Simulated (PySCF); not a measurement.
Solvent effects on NMR parameters

Numbering as in the mapped SMILES `[CH2:1]=[C:2]=[CH:3][C:4](=[O:5])[NH:6][CH2:7][CH2:8][CH3:9]` (H(Xn): hydrogen on atom n).

GIAO PBE0/pcSseg-1 in PySCF 2.14.0 with density-fitted response routines on one PBE0-D3(BJ)/def2-SVP conformer, non-relativistic, equivalent nuclei averaged. Solvents enter as an IEF-PCM continuum (cyclohexane with ε = 2.0, methanol with ε = 32.6) around the gas-phase geometry. Shifts are referred to TMS computed in the same medium.

In cyclohexane, δ in ppm: C2 225.3, C4 165.0, C3 96.5, C1 85.6, C7 39.8, C8 27.5, C9 12.2, H(C3) 5.68, H(C1) 5.49, H(N6) 5.27, H(C7) 3.36, H(C8) 1.30, H(C9) 0.93. Dipole moment 4.68 D.

Problem. How does each δ change in the more polar medium?

Solution. 
```tsv
atoms	environment	Δδ, methanol
C2	central carbon of an allene	+0.5
C4	amide carbonyl carbon	+2.7
C3	terminal carbon of a cumulated C=C=C unit	-0.7
C1	terminal carbon of a cumulated C=C=C unit	+2.9
C7	sp3 CH2 bonded to N	+0.8
C8	sp3 CH2	-0.1
C9	methyl carbon	+0.4
H(C3)	hydrogen on a terminal carbon of a cumulated C=C=C unit	-0.06
H(C1)	hydrogen on a terminal carbon of a cumulated C=C=C unit	+0.28
H(N6)	hydrogen on an amide-type nitrogen	+0.49
H(C7)	hydrogen on an sp3 CH2 bonded to N	-0.03
H(C8)	hydrogen on an sp3 CH2	+0.09
H(C9)	hydrogen on a methyl carbon	-0.05
```

Changes are relative to cyclohexane. The dipole moment becomes 5.82 D in methanol.

Problem. Which nuclei move most (in ppm), and what does the model miss?

Solution. C1 (terminal carbon of a cumulated C=C=C unit, +2.9 ppm) in methanol. A continuum only polarises the solute; specific hydrogen bonds, the anisotropy of aromatic solvents and changes of geometry or conformer are outside it.

Of two timed runs behind this (PBE0/pcSseg-1 NMR shielding; inputs of 20 atoms), the shorter took 69 s of wall time and the longer 73 s, on one thread of Arm Neoverse N1. The hosts were shared with other jobs.
